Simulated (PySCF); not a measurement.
C4H12F2In2, singlet, geometry from GFN2-xTB (such geometries of metal compounds can be far from the true shape) (core potentials on In). Base run: DF-HF/def2-SVP (PySCF).

PySCF was given this input:
```python
from pyscf import gto, scf

mol = gto.Mole()
mol.atom = '''
    In    1.790358    0.022370    0.004458
    In   -1.791041   -0.022269   -0.004849
    F    -0.021930    1.431875   -0.001116
    C     2.172179    0.035975    2.198586
    H     1.956269   -0.960250    2.574404
    H     1.482509    0.760454    2.622489
    H     3.200461    0.311951    2.413098
    C     2.172284    0.019434   -2.189833
    H     1.943029   -0.976018   -2.559827
    H     3.204218    0.280286   -2.405978
    H     1.492410    0.750527   -2.618288
    F     0.021578   -1.432201    0.009201
    C    -2.183980   -0.020452    2.187396
    H    -3.201346   -0.335607    2.400537
    H    -2.010964    0.988417    2.551611
    H    -1.467554   -0.710681    2.624052
    C    -2.156806   -0.035270   -2.201899
    H    -1.456678   -0.752300   -2.621489
    H    -1.947130    0.963687   -2.574164
    H    -3.180658   -0.320608   -2.425507
'''
mol.basis = 'def2-svp'
mol.ecp = {'In': 'def2-svp'}
mol.charge = 0
mol.spin = 0
mol.verbose = 4
mol.build()

mf = scf.RHF(mol)
mf = mf.density_fit(auxbasis='def2-universal-jkfit')
mf.kernel()
mf.analyze()
```

Each row names what was changed in the base input. Open-shell rows are unrestricted (UHF) unless marked restricted open-shell.

```
change                                                            ΔE vs base (kcal/mol)       <S^2>  SCF cycles        outcome
----------------------------------------------------------------  ---------------------  ----------  ----------  -------------
base                                                                              0.000       0.000          10      converged
charge = 1; multiplicity = 2                                                 (withheld)  (withheld)          14      converged
reference = unrestricted                                                          0.000       0.000          12      converged
charge = -1; multiplicity = 2                                                     46.25       0.755          23      converged
charge = 0; multiplicity = 3                                                 (withheld)  (withheld)          21      converged
charge = 0; multiplicity = 5; reference = restricted open-shell                       -           -          50  not converged
charge = 1; multiplicity = 4; reference = restricted open-shell              (withheld)       3.750          24      converged
charge = -1; multiplicity = 2; reference = restricted open-shell                  46.89       0.750          17      converged
charge = 0; multiplicity = 3; reference = restricted open-shell                   111.4       2.000          28      converged
charge = 0; multiplicity = 5                                                      211.0       6.090          25      converged
charge = 1; multiplicity = 4                                                      309.3       3.958          19      converged
charge = 2; multiplicity = 1                                                      554.8       0.000          13      converged
```

Question: Fill in the missing entries.

Answer: 
- charge = 1; multiplicity = 2, ΔE vs base (kcal/mol): 211.7
- charge = 1; multiplicity = 2, <S^2>: 0.871
- charge = 0; multiplicity = 3, ΔE vs base (kcal/mol): 105.2
- charge = 0; multiplicity = 3, <S^2>: 2.046
- charge = 1; multiplicity = 4; reference = restricted open-shell, ΔE vs base (kcal/mol): 330.8

Open shells are given as the SCF converged; they aren't shown to be the lowest states, and a large step between rows can be another state.

All states are at the same geometry, so the differences are vertical. Another spin state of an ion may lie lower. Anions depend strongly on diffuse functions, and one that lies above the neutral species isn't bound at this level. A row whose <S^2> is well above S(S+1) is a mixture of spin states.
